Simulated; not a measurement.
CH₃ClF₃NW, SMILES `C[N]=[W]([F])([F])([F])[Cl]`, one more setting.

```yaml
crystal:
  periodic: [false, false, false]
  atoms:
    - {symbol: C, position_ang: [0.514231, -1.711432, -0.064734]}
    - {symbol: N, position_ang: [0.073526, -0.368698, -0.011159]}
    - {symbol: W, position_ang: [-0.436056, 1.253140, 0.051550]}
    - {symbol: F, position_ang: [-2.302526, 1.205219, 0.143219]}
    - {symbol: F, position_ang: [-0.690118, 1.704495, -1.740993]}
    - {symbol: F, position_ang: [-0.509907, 1.621197, 1.879278]}
    - {symbol: Cl, position_ang: [1.532000, 2.434848, -0.017385]}
    - {symbol: H, position_ang: [1.606531, -1.735140, -0.115596]}
    - {symbol: H, position_ang: [0.188695, -2.249417, 0.829383]}
    - {symbol: H, position_ang: [0.106723, -2.205313, -0.950662]}
basis:
  gaussian: {orbitals: ANO-RCC-VTZP, point_charges: [{charge: 0.50, position_ang: [5.561, 0.259, -0.190]}]}
hamiltonian: {xc: {name: B2PLYP}}
accuracy: high
```

```sh
$ dft run in.yaml --threads 4 --pin off --events-out ev --progress --plain --max-ram 11315MiB
```

Output, abridged:

```
Functional definition: B2PLYP
6331 factors; integrals over basis functions are off by at most 5.8e-9 eV
mean field evaluation 1: about -462573.0045 eV, gradient 1.0e2 eV
mean field evaluation 2: about -462573.3908 eV, gradient 1.0e2 eV
mean field evaluation 4: about -462588.3666 eV, gradient 2.7e1 eV
mean field evaluation 8: about -462589.2284 eV, gradient 1.6e0 eV
mean field evaluation 16: about -462589.2659 eV, gradient 3.8e-3 eV
mean field evaluation 32: about -462589.2659 eV, gradient 6.0e-8 eV
mean field -462589.26591976 eV, -16999.8419682849 hartree, gradient 6.0e-8 eV, S^2 0.000000; 0 other end points of the search recorded, 0 dependent functions left out
33 core orbitals not correlated: weight in the atoms' cores, before any rotation towards them, 1.000 or more for the frozen orbitals, at most 0.000 for the correlated occupied ones
reference -462589.26595395 eV, -16999.8419695415 hartree; 34, 34 occupied and 263, 263 virtual orbitals, 6331 factors
second order -89.43718230 eV of doubles, -0.00000000 eV of singles
Total energy: -462613.41399317 eV, -17000.7293936147 hartree
Relativity: scalar
```

Run time 5.3 min (4 threads of an Arm Neoverse V1 on a shared host); peak host memory 5.6 GiB.
